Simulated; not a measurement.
Conformers of `C=CCOC(C)=O`, each relaxed with PBE0-D4/def2-TZVP. CBS adds the triple-zeta coupled-cluster correction to the MP2 limit.

Not all of them had a frequency check.

Conformer A:

```xyz
15

C    -1.201    1.223    1.422
C    -1.426    1.392    0.130
C    -0.556    0.904   -0.977
O     0.603    0.229   -0.507
C     0.555   -1.117   -0.482
C     1.826   -1.676    0.077
O    -0.382   -1.762   -0.862
H    -0.323    0.698    1.781
H    -1.890    1.605    2.165
H    -2.313    1.927   -0.203
H    -1.122    0.239   -1.635
H    -0.192    1.748   -1.571
H     1.942   -1.358    1.115
H     2.682   -1.290   -0.479
H     1.799   -2.762    0.025
```

Conformer B:

Z-matrix (Å, degrees):
```
C
C 1 1.489
O 1 1.436 2 111.8
H 1 1.090 2 111.0 3 -117.0
H 1 1.093 2 110.6 3 121.0
C 2 1.324 1 123.4 3 118.6
H 2 1.086 1 116.0 3 -62.7
C 3 1.341 1 116.2 2 82.2
H 6 1.084 2 121.6 1 178.3
H 6 1.086 2 121.4 1 -1.2
C 8 1.497 3 110.9 1 180.0
O 8 1.202 3 123.7 1 -0.1
H 11 1.092 8 109.6 3 61.2
H 11 1.087 8 109.6 3 -178.0
H 11 1.091 8 110.1 3 -56.6
```

Question: Which is lowest in electronic energy at CCSD(T)/CBS (frozen core, def2 sets), and by how much? (Best estimate.)

Answer: The calculation gave: B; A lies 2.5 kJ/mol higher.

Question: Give the energies relative to B (kJ/mol) with PBE-D4/def2-TZVPP, r2SCAN-D4/def2-TZVPP, B3LYP-D4/def2-TZVPP, ωB97M-V/def2-TZVPP, B2PLYP/def2-TZVPP, HF/def2-TZVPP, CCSD/CBS(def2). (An estimate is asked.)

Answer: the program gave:
```csv
level,A
PBE-D4/def2-TZVPP,0.7
r2SCAN-D4/def2-TZVPP,0.7
B3LYP-D4/def2-TZVPP,1.2
ωB97M-V/def2-TZVPP,1.4
B2PLYP/def2-TZVPP,2.8
HF/def2-TZVPP,3.9
CCSD/CBS(def2),2.5
```

B3LYP here is the variant with VWN-RPA as its local correlation; programs differ in this.

Wall times of runs on species here (15 atoms): PBE0-D4/def2-TZVPP single point (2 runs), 2.1 to 3.8 s each; r2SCAN-D4/def2-TZVPP single point (2 runs), 2.9 to 3.2 s each; B3LYP-D4/def2-TZVPP single point (2 runs), 2.9 to 3.5 s each; wB97M-V/def2-TZVPP single point (2 runs), 4.3 to 5.5 s each; CCSD(T)/def2-TZVPP single point (2 runs), 9 s each; PBE0-D4/def2-TZVP relaxation (2 runs), 68 s to 2.2 min each. They ran on one NVIDIA H100 GPU, with 2 threads of AMD EPYC 7R13. The hosts and some GPUs were shared, and the program was a development build.
